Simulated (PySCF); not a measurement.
Working out the ionisation energy of Rn²⁺

Rn²⁺ [Xe] 4f14 5d10 6s2 6p4 (3P) → Rn³⁺ [Xe] 4f14 5d10 6s2 6p3 (4S). All numbers are calculated (PySCF 2.14, a scalar-relativistic core potential, in def2-QZVPPD with the def2 core potential (60 electrons)). Frozen: 5s2 5p6 5d10. Energies in hartree (1 hartree = 27.21139 eV):

| part | Rn²⁺ (lower) | Rn³⁺ (upper) |
| --- | --- | --- |
| UHF | -286.456598 | -285.444807 |
| CCSD correlation | -0.102626 | -0.070217 |
| (T) | -0.002611 | -0.001578 |

Task: What does Hartree-Fock give?

Result: (-285.444807) − (-286.456598) = 1.011791 hartree = 27.532 eV.

Task: What do CCSD and CCSD(T) give?

Result: The CCSD correlation energies differ by 0.032409 hartree = 0.882 eV and the triples by 0.001033 hartree = 0.028 eV, so CCSD gives 28.414 eV and CCSD(T) 28.442 eV.

Reference: 29.4 ± 1 eV (semi-empirical (NIST evaluation); NIST Atomic Spectra Database, ionization energies), between the lowest levels; spin-orbit coupling is absent from the calculation.

What remains against the reference includes basis incompleteness, the frozen core and higher excitations.
